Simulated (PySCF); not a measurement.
**Finite-field polarisability of Tl⁺ (thallium, charge +1)**

[Xe] 4f14 5d10 6s2, closed-shell 1S. Calculation: PySCF 2.14, in x2c-TZVPPall with one added diffuse shell each of s, p, d, f type (12s8p7d4f, 99 functions); the spin-free X2C one-electron Hamiltonian (Gaussian nucleus). Frozen: [Xe] 4f14 5d10. Energy changes in a uniform field (μhartree):

```
axis  F (au)        HF       MP2      CCSD   CCSD(T)
   x  0.0029  -100.599   -98.239   -96.785   -96.785
   x  0.0058  -402.476  -393.037  -387.228  -387.228
```

Task: Derive α along x at CCSD(T) from the two fields.

Result: With ΔE = −αF²/2 − γF⁴/24, α = −(16 ΔE(F) − ΔE(2F))/(6F²) = 23.02 bohr³.

Task: And the mean polarisability at each level?

Result: HF 23.92, MP2 23.36, CCSD 23.02, CCSD(T) 23.02 bohr³.
